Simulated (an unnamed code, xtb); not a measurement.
# Two structures of C2H4BClF+

Structure I: `C[CH+]B(F)Cl`, a singlet. Structure II: a singlet given by its coordinates. Both are isolated ions in the gas phase, relaxed with PBE-D3(BJ)/def2-SVP; the shapes shown needn't be the lowest conformers.

I (Å):

```csv
atom,x (Å),y (Å),z (Å)
C,-0.7177,-0.3350,-1.8532
C,-0.0161,-0.1769,-0.6047
B,-0.6256,-0.2659,0.8302
Cl,-0.2461,-1.9509,1.1359
F,-1.2379,0.5752,1.5999
H,-0.1477,-0.8551,-2.6532
H,-0.6738,0.7509,-2.1965
H,-1.7852,-0.6164,-1.7985
H,1.0880,-0.0526,-0.6658
```

II (Å):

```xyz
9

C    -0.1399   -0.1534   -1.3838
C    -0.4144    0.4833   -0.0238
B    -0.8172   -1.5096   -1.0632
Cl   -1.3370   -1.0600    0.7277
F    -1.0929   -2.6601   -1.5531
H     0.9413   -0.2559   -1.6218
H    -0.6194    0.3788   -2.2340
H     0.4398    0.6395    0.6597
H    -1.1652    1.2924    0.0301
```

Close contacts (Å): C1–C2 1.53, C1–B3 1.55, C2–Cl4 1.95, B3–Cl4 1.92, B3–F5 1.28, C1–H6 1.11, C1–H7 1.11, C2–H8 1.11, C2–H9 1.11.

Problem. Estimate which is lower in electronic energy at CCSD(T)/def2-SVP + ΔMP2/def2-TZVPP, and by roughly how much.

Solution. The CCSD(T)/def2-SVP + ΔMP2/def2-TZVPP calculation puts structure II lower, by 0.455 eV.

How the difference moves with the method:

| level | geometry | E(II) − E(I) (eV) | departure from the last row (eV) | job, with rough time for the two |
| --- | --- | --- | --- | --- |
| PBE-D3(BJ)/def2-SVP | PBE-D3(BJ)/def2-SVP | −0.207 | +0.248 | optimisation, 93 s |
| HF/def2-SVP | PBE-D3(BJ)/def2-SVP | +0.026 | +0.481 | part of the CCSD(T) run |
| MP2/def2-SVP | PBE-D3(BJ)/def2-SVP | −0.367 | +0.088 | part of the CCSD(T) run |
| CCSD(T)/def2-SVP | PBE-D3(BJ)/def2-SVP | −0.285 | +0.170 | single point |
| CCSD(T)/def2-SVP + ΔMP2/def2-TZVPP | PBE-D3(BJ)/def2-SVP | −0.455 |  | single point, 35 s |

HF/def2-SVP puts the two in the other order. The largest departure from CCSD(T)/def2-SVP + ΔMP2/def2-TZVPP is that of HF/def2-SVP, 0.481 eV. Levels run at GFN2-xTB geometries aren't shown. The last row adds to CCSD(T) the change of the MP2 difference between the two basis sets, here −0.170 eV, a large step that makes the value less sure.

With harmonic frequencies from PBE-D3(BJ)/def2-SVP (ideal gas, rigid rotor, one conformer each, 298.15 K, 1 atm): the zero-point term adds +0.072 eV; ΔH is −0.404 and ΔG −0.349 eV.

The correlated steps freeze 9 core orbitals. Mirror images aren't counted in ΔG. Programs: unnamed code; the last row on 2 threads of Intel(R) Xeon(R) Processor @ 2.50GHz (Skylake/Cascade Lake) on a shared host.

Run times: on 2 threads of Intel Xeon at 2.5 GHz (Skylake/Cascade Lake). The machines were shared, and the unnamed code was a development build.
